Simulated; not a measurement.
The astatine ion At54+, configuration [Ar] 3d10 4s2 4p1 (the NIST ground configuration).

Method: non-relativistic Kohn-Sham, PBE, spin-polarised, spherical densities, point nucleus; open shells are filled with parallel spins first (spin-orbit coupling, left out, can overturn this in heavy ions); relativity is left out, which matters for an element this heavy; computed with a radial shooting solver on a logarithmic mesh with Libxc functionals.

Energy parts (eV):
| part | energy |
|---|---|
| total | -517398.22 |
| kinetic | 517351.32 |
| electron-nucleus | -1118760.63 |
| Hartree | 91247.25 |
| exchange-correlation | -7236.15 |

Orbitals (lengths in bohr, moments of r in powers of bohr; <r^-3> diverges for s and p1/2):
orbital  occ.  eigenvalue (eV)  <r^-3>
1s up       1        -88182.89       -
1s down     1        -88181.68       -
2s up       1        -17454.89       -
2s down     1        -17454.26       -
2p up       3        -16953.30   22040
2p down     3        -16952.24   22040
3s up       1        -6323.754       -
3s down     1        -6322.411       -
3p up       3        -6091.980    5138
3p down     3        -6090.523    5139
3d up       5        -5669.550   925.5
3d down     5        -5668.303   925.8
4s up       1        -3200.566       -
4s down     1        -3193.451       -
4p up       1        -3097.036    1800
4p down     0        -3090.014    1801

The highest occupied level is 4p up at -3097.0 eV. The electron density at the nucleus is 4.432e+05 e/bohr^3.

Cost: the calculation behind this needed 0.18 s of wall time on one thread (processor not recorded).
